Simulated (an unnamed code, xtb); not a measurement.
## Two isomers of C4H5ClF2O

Structure I is `O=CCCC(F)(F)Cl`, a singlet and structure II is `C=C(Cl)OC(C)(F)F`, a singlet. Both are isolated molecules in the gas phase, relaxed with B3LYP-D3(BJ)/def2-SVP; each stands in its lowest conformer found.

Runs give these differences E(II) − E(I): GFN2-xTB −0.435 eV; HF/STO-3G +0.383 eV (at GFN2-xTB geometries); r2SCAN-D4/def2-SVP +0.344 eV (at GFN2-xTB geometries).

Estimate which is lower in electronic energy at CCSD(T)/def2-SVP + ΔMP2/def2-TZVPP, and by roughly how much.

The CCSD(T)/def2-SVP + ΔMP2/def2-TZVPP calculation puts structure I lower, by 0.328 eV.

Level by level:

```tsv
level	geometry	E(II) − E(I) (eV)	departure from the last row (eV)	job, with rough time for the two
GFN2-xTB	GFN2-xTB	−0.435	−0.763	optimisation
HF/STO-3G	GFN2-xTB	+0.383	+0.055	single point, 0.36 s
r2SCAN-D4/def2-SVP	GFN2-xTB	+0.344	+0.016	single point, 3.6 s
B3LYP-D3(BJ)/def2-SVP	B3LYP-D3(BJ)/def2-SVP	+0.353	+0.025	optimisation, 33 s
HF/def2-SVP	B3LYP-D3(BJ)/def2-SVP	+0.319	−0.009	part of the CCSD(T) run
MP2/def2-SVP	B3LYP-D3(BJ)/def2-SVP	+0.471	+0.143	part of the CCSD(T) run
CCSD(T)/def2-SVP	B3LYP-D3(BJ)/def2-SVP	+0.426	+0.098	single point
CCSD(T)/def2-SVP + ΔMP2/def2-TZVPP	B3LYP-D3(BJ)/def2-SVP	+0.328		single point, 82 s
```

As drawn, II has 1 C=C, 2 C–O in place of 1 C=O, 2 C–C.

GFN2-xTB puts the two in the other order. The largest departure from CCSD(T)/def2-SVP + ΔMP2/def2-TZVPP is that of GFN2-xTB, 0.763 eV. The last row adds to CCSD(T) the change of the MP2 difference between the two basis sets, here −0.098 eV.

With thermal terms from frequencies at re-optimised GFN2-xTB minima (ideal gas, soft modes damped towards free rotors, one conformer each, 298.15 K, 1 atm): on the last row, ΔE + ΔZPE = +0.312, ΔH = +0.314, ΔG = +0.321 eV.

The correlated steps freeze 12 core orbitals. Codes used: unnamed code, xtb 6.7.1; the last row on 4 threads of Arm Neoverse V2 on a shared host.
